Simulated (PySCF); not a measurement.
# Two-component Hartree-Fock for Lr⁷⁵⁺ (lawrencium, charge +75)

Start: [Ar] 3d10. Calculated with PySCF 2.14 in an uncontracted even-tempered set (15 s from 29 bohr⁻², ratio 2.8; 13 p from 38 bohr⁻², ratio 2.8; 8 d from 38 bohr⁻², ratio 2.8; 3 f from 130 bohr⁻², ratio 3): generalised Hartree-Fock with the X2C-1e Hamiltonian and a Gaussian nucleus; one run each with spin-orbit coupling (SO) switched off, then screened by Boettger's factors.

```tsv
spinor shell	electrons	ε, spin-free (eV)	ε, screened SO (eV)	weight of nominal j (screened SO)	rms radius, screened SO (bohr)
1s1/2	2	-159508.8	-159352.5	1.000	0.0127
2s1/2	2	-35636.2	-35589.4	1.000	0.0516
2p1/2	2	-29445.2	-34643.1	1.000	0.0426
3s1/2	2	-13009.1	-12996.3	1.000	0.130
3p1/2	2	-11282.0	-12579.1	1.000	0.123
3p3/2	4	-11282.0	-10852.3	1.000	0.144
3d3/2	4	-10063.3	-10260.6	1.000	0.122
3d5/2	6	-10063.3	-9931.1	1.000	0.127
```

(1) Where does 2p3/2 lie, and what is the 2p spin-orbit splitting (screened SO)?

| quantity | spin-free | screened SO |
| --- | --- | --- |
| E (hartree) | -31891.63973 | -32073.98244 |
| M_J | 0 | 0 |
| ⟨J²⟩ | 0.000 | 0.000 |
| ⟨L²⟩ | 0.000 | 0.300 |
| ⟨S²⟩ | 0.000 | 0.300 |

Breit and QED terms are absent; they matter most for the inner s and p1/2 levels.

Densities and radii are taken from the X2C orbitals without a picture-change correction, which distorts them close to the nucleus.

Without spin-orbit coupling the j labels of p, d and f shells carry no meaning; the spin-free column gives the mean over the occupied spinors of each nl shell.

## Answers

(1) At -27786.6 eV, 6856.6 eV above 2p1/2.
